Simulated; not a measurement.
Values are calculated unless marked as measured or tabulated.
Ionisation ladder of americium, from Am to Am4+. Each ion is in the ground configuration listed by NIST, and IE = E(next ion) - E(this ion). Code: a radial shooting solver on a logarithmic mesh with Libxc functionals. Model: scalar-relativistic Kohn-Sham, PBE, spin-polarised, spherical densities, finite nucleus; open shells are filled with parallel spins first (spin-orbit coupling, left out, can overturn this in heavy ions); Fermi nuclear charge, rms radius 5.9048 fm.

species  configuration  E (hartree)  IE, Delta-SCF (eV)  IE, NIST (eV)       kind  error (eV)
Am        [Rn] 5f7 7s2  -30366.3261               5.818          5.974       exp.      -0.156
Am+       [Rn] 5f7 7s1  -30366.1123              12.232           11.7  semi-emp.      +0.532
Am2+          [Rn] 5f7  -30365.6628              24.034           21.7  semi-emp.      +2.334
Am3+          [Rn] 5f6  -30364.7796              38.384           36.8  semi-emp.      +1.584
Am4+          [Rn] 5f5  -30363.3690              54.063             50     theory      +4.063

Reference values: NIST Atomic Spectra Database (exp. = measured, semi-emp. = semi-empirical, theory = theoretical value adopted there). The ionisation energy per charge of the ion left behind rises most, in proportion, at Am2+ ([Rn] 5f7), from 6.116 to 8.011 eV. Against the entries that are not theoretical the mean signed error is +4.2 % and the largest +10.8 %. Open shells are spherical and high-spin; term and fine-structure splittings are not resolved. Spin-orbit splitting is averaged out at the scalar-relativistic level.

Run times: 6 timed runs behind this took 0.31 to 3 s of wall time each (median 0.33 s), on one thread (processor not recorded).
